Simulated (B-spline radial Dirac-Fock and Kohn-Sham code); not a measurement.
Scattering functions of Lu⁶⁸⁺

System: Lu⁶⁸⁺, [He] 2s1.

Calculated with a radial B-spline solver, using Dirac-Fock orbitals of the configuration average with a finite nucleus. f₀ is the Fourier transform of the spherical electron density, S the Waller-Hartree incoherent function, and s = sin θ/λ.

```csv
s (Å⁻¹),f₀,S
0,3.000,0.000
0.05,3.000,0.000
0.07,3.000,0.001
0.09,3.000,0.001
0.11,2.999,0.001
0.14,2.999,0.002
0.17,2.998,0.003
0.21,2.997,0.005
0.27,2.996,0.009
0.34,2.993,0.014
0.43,2.989,0.022
0.54,2.983,0.034
0.68,2.973,0.054
0.86,2.957,0.085
1.09,2.931,0.134
1.37,2.893,0.206
1.73,2.833,0.312
2.18,2.745,0.460
2.74,2.621,0.649
3.46,2.449,0.878
4.36,2.236,1.115
5.5,1.995,1.335
6.93,1.758,1.542
```

f₀ starts at the number of electrons, 3. The sum of ⟨r²⟩ over the electrons is 0.008103 bohr².
